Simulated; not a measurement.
Input:

Input:
```yaml
crystal:
  periodic: [false, false, false]
  atoms:
    - {symbol: Ge, position_ang: [-0.00111275, 0.00073862, 0.04560348]}
    - {symbol: H, position_ang: [0.02372375, -1.36442459, -0.70760372]}
    - {symbol: H, position_ang: [0.01188437, 1.34078877, -0.75170776]}
basis:
  gaussian:
    orbitals: cc-pVQZ
total_charge: 1
magnetization: {spin_polarized: true, initial_magnetization: 1}
correlation: {method: ccsd_t, electrons: outside_noble_gas}
```

### Question
Predict the final energy.

### Answer
-2076.32673 Eh (CCSD(T)/cc-pVQZ). The basis has 128 functions. The 14 core orbitals of Ge (the argon core and the filled 3d shell) are frozen, so only the valence electrons of the GeH2+ doublet are correlated.
